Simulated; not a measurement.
The platinum ion Pt4+, 74 electrons, occupied as [Kr] 4d10 4f14 5s2 5p4 5d6 6d2 (not the ground configuration).

All-electron calculation, scalar-relativistic Kohn-Sham, PW91, spin-polarised, spherical densities, finite nucleus; open shells are filled with parallel spins first (spin-orbit coupling, left out, can overturn this in heavy ions); Fermi nuclear charge, rms radius 5.427 fm. Program: a radial shooting solver on a logarithmic mesh with Libxc functionals.

Energy parts (eV):
| part | energy |
|---|---|
| total | -500719.70 |
| kinetic | 558172.26 |
| electron-nucleus | -1238764.67 |
| Hartree | 189488.61 |
| exchange-correlation | -9615.90 |

Orbitals (lengths in bohr, moments of r in powers of bohr):
orbital  occ.  eigenvalue (eV)      <r^2>   <1/r>
1s up       1        -78478.88  0.0004062   93.91
1s down     1        -78478.61  0.0004062   93.91
2s up       1        -13849.21   0.006203   22.01
2s down     1        -13848.64   0.006202   22.01
2p up       3        -12016.82   0.005201   19.67
2p down     3        -12016.24   0.005201   19.67
3s up       1        -3309.412    0.04004   8.161
3s down     1        -3309.078    0.04004   8.161
3p up       3        -2775.502    0.04105   7.466
3p down     3        -2775.124    0.04105   7.466
3d up       5        -2195.354    0.03400   7.032
3d down     5        -2194.849    0.03400   7.032
4s up       1        -768.9536     0.1944   3.492
4s down     1        -768.1978     0.1944   3.492
4p up       3        -593.7417     0.2219   3.158
4p down     3        -592.9868     0.2217   3.158
4d up       5        -380.6484     0.2533   2.827
4d down     5        -379.7491     0.2523   2.830
4f up       7        -143.7548     0.3202   2.395
4f down     7        -142.4421     0.3138   2.408
5s up       1        -173.9759     0.9784   1.442
5s down     1        -168.8730     0.9682   1.456
5p up       3        -126.3628      1.257   1.250
5p down     1        -120.6684      1.253   1.257
5d up       5         -69.8178      1.996  0.9759
5d down     1         -64.1625      2.063  0.9652
6s up       0         -53.2564      4.724  0.6327
6s down     0         -50.0626      4.868  0.6168
6p up       0         -40.8632      6.536  0.5312
6p down     0         -38.1624      6.568  0.5251
6d up       2         -26.6386      11.16  0.4045

The highest occupied level is 6d up at -26.639 eV. The configuration is held as typed, so some empty levels lie below it. The spin density at the nucleus is -36.28 e/bohr^3 (1s -4.54, 2s -2.53, 3s 1.80, 4s 4.88, 5s -35.89). The electron density at the nucleus is 2.117e+06 e/bohr^3 (large components only). Summed over all electrons, <r^2> = 50.72 bohr^2, which gives a Langevin (diamagnetic) susceptibility term of -40.2 x 10^-6 cm^3/mol. Spin moment in Bohr magnetons: 8.

The calculation behind this took 4.2 s (wall time) on one thread (processor not recorded).
